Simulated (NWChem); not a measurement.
System: C5H4O; SMILES C#CC1=CCO1

NWChem printed, in part:

```
             Northwest Computational Chemistry Package (NWChem) 7.3.0
             --------------------------------------------------------

 CS  symmetry detected

                             Geometry "geometry" -> ""
                             -------------------------

 Output coordinates in angstroms (scale by  1.889725989 to convert to a.u.)

  No.       Tag          Charge          X              Y              Z
 ---- ---------------- ---------- -------------- -------------- --------------
    1 C                    6.0000    -0.05825025     2.66701793     0.00000000
    2 C                    6.0000     0.02292284     1.46809703     0.00000000
    3 C                    6.0000     0.09783596     0.06946051     0.00000000
    4 C                    6.0000     1.04755354    -0.88440391     0.00000000
    5 C                    6.0000    -0.06182856    -1.89282452     0.00000000
    6 O                    8.0000    -0.99315827    -0.79206386     0.00000000
    7 H                    1.0000    -0.11249456     3.71472820     0.00000000
    8 H                    1.0000     2.11367256    -0.93239794     0.00000000
    9 H                    1.0000    -0.17265651    -2.50495083    -0.89543820
   10 H                    1.0000    -0.17265651    -2.50495083     0.89543820

 Effective nuclear repulsion energy (a.u.)     196.3964582664

      Symmetry information
      --------------------

 Group name             Cs
 Group number              2
 Group order               2
 No. of unique centers     9

                                Z-matrix (autoz)
                                --------

 Units are Angstrom for bonds and degrees for angles

      Type          Name      I     J     K     L     M      Value
      ----------- --------  ----- ----- ----- ----- ----- ----------
    1 Stretch                  1     2                       1.20167
    2 Stretch                  1     7                       1.04911
    3 Stretch                  2     3                       1.40064
    4 Stretch                  3     4                       1.34604
    5 Stretch                  3     6                       1.39014
    6 Stretch                  4     5                       1.49921
    7 Stretch                  4     8                       1.06720
    8 Stretch                  5     6                       1.44189
    9 Stretch                  5     9                       1.09032
   10 Stretch                  5    10                       1.09032
   11 Bend                     1     3     4               138.56356
   12 Bend                     1     3     6               124.85831
   13 Bend                     2     3     4               138.19074
   14 Bend                     2     3     6               125.23114
   15 Bend                     3     4     5                87.39543
   16 Bend                     3     4     8               137.45276
   17 Bend                     3     6     5                88.06322
   18 Bend                     4     3     6                96.57813
   19 Bend                     4     5     6                87.96322
   20 Bend                     4     5     9               116.92648
   21 Bend                     4     5    10               116.92648
   22 Bend                     5     4     8               135.15181
   23 Bend                     6     5     9               111.28097
   24 Bend                     6     5    10               111.28097
   25 Bend                     7     3     4               138.42710
   26 Bend                     7     3     6               124.99478
   27 Bend                     9     5    10               110.42308
   28 Torsion                  2     3     4     5         180.00000
   29 Torsion                  2     3     4     8           0.00000
   30 Torsion                  2     3     6     5         180.00000
   31 Torsion                  3     4     5     6           0.00000
   32 Torsion                  3     4     5     9         112.90893
   33 Torsion                  3     4     5    10        -112.90893
   34 Torsion                  3     6     5     4           0.00000
   35 Torsion                  3     6     5     9        -118.19282
   36 Torsion                  3     6     5    10         118.19282
   37 Torsion                  1     2     4     3         180.00000
   38 Torsion                  4     3     6     5           0.00000
   39 Torsion                  5     4     3     6           0.00000
   40 Torsion                  1     2     6     3         180.00000
   41 Torsion                  6     3     4     8         180.00000
   42 Torsion                  6     5     4     8         180.00000
   43 Torsion                  3     4     1     7         180.00000
   44 Torsion                  5     4     3     7         180.00000
   45 Torsion                  7     3     4     8           0.00000
   46 Torsion                  3     6     1     7         180.00000
   47 Torsion                  5     6     3     7         180.00000
   48 Torsion                  8     4     5     9         -67.09107
   49 Torsion                  8     4     5    10          67.09107

                           NWChem Geometry Optimization
                           ----------------------------

 maximum gradient threshold         (gmax) =   0.000450
 rms gradient threshold             (grms) =   0.000300
 maximum cartesian step threshold   (xmax) =   0.001800
 rms cartesian step threshold       (xrms) =   0.001200
 fixed trust radius                (trust) =   0.300000
 source of zmatrix                         =   autoz

          -------------------
          Energy Minimization
          -------------------

 Using diagonal initial Hessian
 Scaling for Hessian diagonals: bonds = 1.00  angles = 0.25  torsions = 0.10

[...]

      ----------------------
      Optimization converged
      ----------------------

  Step       Energy      Delta E   Gmax     Grms     Xrms     Xmax
  ---- ---------------- -------- -------- -------- -------- --------
@    9    -267.50561953 -2.1D-07  0.00004  0.00001  0.00055  0.00180
                                     ok       ok       ok       ok

                                Z-matrix (autoz)
                                --------

 Units are Angstrom for bonds and degrees for angles

[...]

 Rotational Constants
 --------------------
 A=   0.467538 cm-1  (  0.672668 K)
 B=   0.083034 cm-1  (  0.119465 K)
 C=   0.071497 cm-1  (  0.102865 K)

 Temperature                      =   298.15K
 frequency scaling parameter      =   1.0000

 Zero-Point correction to Energy  =   45.681 kcal/mol  (  0.072798 au)
 Thermal correction to Energy     =   49.048 kcal/mol  (  0.078163 au)
 Thermal correction to Enthalpy   =   49.640 kcal/mol  (  0.079107 au)

 Total Entropy                    =   73.368 cal/mol-K
   - Translational                =   39.036 cal/mol-K (mol. weight =  80.0262)
   - Rotational                   =   25.855 cal/mol-K (symmetry #  =        1)
   - Vibrational                  =    8.477 cal/mol-K

 Cv (constant volume heat capacity) =   19.130 cal/mol-K
   - Translational                  =    2.979 cal/mol-K
   - Rotational                     =    2.979 cal/mol-K
   - Vibrational                    =   13.171 cal/mol-K

[normal modes left out]

 ----------------------------------------------------------------------------
 Normal Eigenvalue ||           Projected Infra Red Intensities
  Mode   [cm**-1]  || [atomic units] [(debye/angs)**2] [(KM/mol)] [arbitrary]
 ------ ---------- || -------------- ----------------- ---------- -----------
    1        0.000 ||    0.000131           0.003         0.128       0.076
    2        0.000 ||    0.000017           0.000         0.017       0.010
    3        0.000 ||    0.000161           0.004         0.157       0.093
    4        0.000 ||    0.000030           0.001         0.029       0.017
    5        0.000 ||    0.001018           0.023         0.992       0.589
    6        0.000 ||    0.000930           0.021         0.907       0.539
    7      175.360 ||    0.011553           0.267        11.262       6.691
    8      180.277 ||    0.004656           0.107         4.539       2.697
    9      390.037 ||    0.002398           0.055         2.337       1.389
   10      542.197 ||    0.000111           0.003         0.108       0.064
   11      633.336 ||    0.000162           0.004         0.158       0.094
   12      668.695 ||    0.007924           0.183         7.724       4.589
   13      678.649 ||    0.034152           0.788        33.293      19.780
   14      701.428 ||    0.042772           0.987        41.697      24.773
   15      734.088 ||    0.033815           0.780        32.965      19.585
   16      942.963 ||    0.030043           0.693        29.288      17.400
   17      984.022 ||    0.005969           0.138         5.819       3.457
   18      988.600 ||    0.026651           0.615        25.980      15.435
   19     1066.997 ||    0.017240           0.398        16.806       9.985
   20     1116.803 ||    0.000133           0.003         0.130       0.077
   21     1165.842 ||    0.052050           1.201        50.740      30.146
   22     1239.574 ||    0.014086           0.325        13.731       8.158
   23     1335.778 ||    0.066410           1.532        64.740      38.463
   24     1457.850 ||    0.007685           0.177         7.492       4.451
   25     1685.033 ||    0.020563           0.474        20.046      11.910
   26     2244.579 ||    0.003970           0.092         3.870       2.299
   27     3081.291 ||    0.022948           0.529        22.371      13.291
   28     3150.739 ||    0.008907           0.205         8.683       5.158
   29     3318.130 ||    0.002630           0.061         2.564       1.523
   30     3487.597 ||    0.098867           2.281        96.380      57.261
 ----------------------------------------------------------------------------
```

Level: PBE0/def2-SVP. 

Which NWChem input produces such a log?

Several could match; the one computed here: the input that was run:
```
start job
memory heap 200 mb stack 900 mb global 1100 mb
geometry units angstroms
  C      2.625788    -0.171097    -0.207165
  C      1.438361    -0.041717    -0.075714
  C      0.051435     0.093925     0.065118
  C     -0.819006     0.918154     0.677327
  C     -1.916649     0.068692     0.110551
  O     -0.898331    -0.748548    -0.501165
  H      3.664919    -0.271963    -0.310482
  H     -0.777317     1.788827     1.293041
  H     -2.512498    -0.505895     0.819274
  H     -2.558964     0.529218    -0.641418
end
basis spherical
  * library def2-svp
end
dft
  xc pbe0
  iterations 150
end
driver
  maxiter 120
end
task dft optimize
task dft freq
```
